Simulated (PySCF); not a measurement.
H₅B₃N₃, charge +1, singlet, geometry from GFN2-xTB (a state made from the parent by changing its charge). Base run: PBE0/6-31G (PySCF).

Input for PySCF:
```python
from pyscf import gto, scf, dft, solvent

mol = gto.M(
    atom='''
B    -0.41023701    1.19426568   -0.10149957
N    -1.44459848    0.37702435    0.10344525
B    -0.97117484   -1.01227288    0.22191269
N     0.41833618   -1.21784367    0.10350344
B     1.39705654   -0.22753701   -0.11654235
N     0.91679554    1.15949459   -0.23403262
H    -2.43314130    0.56327865    0.18286967
H    -1.74987668   -1.85479490    0.40356121
H     0.74637276   -2.17281071    0.18466524
H     2.53627542   -0.43453785   -0.20899286
H     1.58841365    1.89585892   -0.39186958
''',
    basis='6-31g',
    charge=1,
    verbose=4,
)

mf = dft.RKS(mol)
mf.xc = 'pbe0'
mf.kernel()
mf.analyze()
```

Each row names what was changed in the base input (with any setting that the change needs).

| change | ΔE vs base (kJ/mol) | HOMO-LUMO gap (eV) |
|---|---|---|
| base | 0.00 | 6.17 |
| model = IEF-PCM; solvent = chloroform | -190.7 | 6.40 |
| model = IEF-PCM; solvent = dimethylsulfoxide | -238.7 | 6.50 |
| model = IEF-PCM; solvent = dimethylsulfoxide; vdw_scale = 1.4 | -208.4 | 6.40 |
| model = ddCOSMO; solvent = dimethylsulfoxide | -226.7 | 6.54 |
| model = IEF-PCM; solvent = tetrahydrofuran | -210.1 | 6.44 |
| model = IEF-PCM; solvent = dimethylsulfoxide; lebedev_order = 41 | -238.9 | 6.50 |
| model = IEF-PCM; solvent = dimethylsulfoxide; r_probe = 0.5 | -193.8 | 6.38 |
| model = SS(V)PE; solvent = dimethylsulfoxide | -227.4 | 6.51 |
| model = IEF-PCM; solvent = acetonitrile | -237.0 | 6.50 |
| model = IEF-PCM; solvent = dimethylsulfoxide; lebedev_order = 11 | -237.1 | 6.50 |
| model = IEF-PCM; solvent = dimethylsulfoxide; vdw_scale = 1.1 | -259.8 | 6.58 |

The base is the gas phase, so ΔE is the electrostatic part of solvation at a fixed geometry, without cavity and dispersion terms.
